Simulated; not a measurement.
Reaction (formal exchange of groups at a Ge–Si bond): `BO[SiH2][GeH3]` + `CC1=CO1` → `[GeH3][C]1=CO1` + `BO[SiH2]C`

Computed with an electronic-structure code on PBE0-D4/def2-TZVP structures; ΔE is electronic, products minus reactants. CCSD(T)/CBS adds triple-zeta CCSD(T) − MP2 to the extrapolated MP2 energy (def2 sets, frozen cores). DFT in def2-TZVPP. For Ge outer-core shells are correlated without core-valence functions, which leaves a few kJ/mol of doubt a bond. Scalar relativity is left out up to krypton. Each species was taken in one conformer, which may not be the lowest.

(1) Is it downhill or uphill in electronic energy at CCSD(T)/CBS, and by how much? (Best estimate.)

(2) What do these levels give: PBE-D4, ωB97X-V, PBE0, CCSD/def2-TZVPP, MP2/CBS(def2), CCSD/CBS(def2)? (Best estimate.)

Largest T1 diagnostic among the species: 0.029, so the coupled-cluster value is less sure than usual.

Results:

(1) The calculation gave: Downhill: ΔE = -0.26 eV.

(2) Computed: PBE-D4 -0.05, ωB97X-V -0.18, PBE0 -0.12, CCSD/def2-TZVPP -0.27, MP2/CBS(def2) -0.49, CCSD/CBS(def2) -0.27 eV.

From PBE to PBE0 (25 % exact exchange), in def2-TZVPP and without D4, ΔE moves by −0.06 eV. In def2-TZVPP, CCSD(T) changes the Hartree–Fock value by −0.13 eV (the triples alone add +0.01 eV) and MP2 changes it by −0.36 eV.

Wall times of runs on species here (8 to 11 atoms): PBE-D4/def2-TZVPP single point (4 runs), 1.3 to 2.8 s each; CCSD(T)/def2-TZVPP single point (4 runs), 45 s to 3.2 min each. They ran on 2 to 4 threads of various AMD EPYC and Arm Neoverse processors. The hosts were shared with other jobs. The program was a development build.
